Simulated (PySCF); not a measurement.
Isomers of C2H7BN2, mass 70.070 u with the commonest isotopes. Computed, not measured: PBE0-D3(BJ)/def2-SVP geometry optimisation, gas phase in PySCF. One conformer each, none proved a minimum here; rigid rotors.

Question: Order these by dipole moment, smallest first.
A. `C[B@@H-]([NH3+])C#N`
B. `[CH3:1][NH2+:2][BH2-:3][C:4]#[N:5]` with C1–N2–B3–C4 -62°
C. `C=CB(N)N`

Answer: C (1.45 D), A (7.20 D), B (7.46 D).

Question: Order these by rotational constant B, largest first.
A. `C=CB(N)N`
B. `[CH3:1][NH2+:2][BH2-:3][C:4]#[N:5]` with C1–N2–B3–C4 -62°
C. `C[B@@H-]([NH3+])C#N`

Answer: A (3738 MHz), C (3560 MHz), B (3179 MHz).

Question: Order these by rotational constant A, largest first.
A. `NB(C=C)N`
B. `C[B@@H-]([NH3+])C#N`
C. `[CH3:1][NH2+:2][BH2-:3][C:4]#[N:5]` with C1–N2–B3–C4 -62°

Answer: C (9392 MHz), A (8353 MHz), B (7057 MHz).

| SMILES | point group | Ia (u·Å²) | Ib (u·Å²) | Ic (u·Å²) | κ | μa (D) | μb (D) | μc (D) |
| --- | --- | --- | --- | --- | --- | --- | --- | --- |
| C=CB(N)N | C1 | 60.50 | 135.19 | 191.83 | -0.61 | 1.38 | 0.41 | 0.13 |
| C[B@@H-]([NH3+])C#N | C1 | 71.62 | 141.95 | 193.80 | -0.57 | 5.52 | 4.45 | 1.23 |
| C[NH2+][BH2-]C#N | C1 | 53.81 | 158.98 | 193.17 | -0.83 | 7.28 | 0.45 | 1.58 |

Cost: 3 timed runs behind this (PBE0-D3(BJ)/def2-SVP geometry optimisation; inputs of 12 atoms) took 14 to 37 s of wall time each, on one thread of Arm Neoverse V1 (where recorded). Some hosts were shared, so the times are rough.
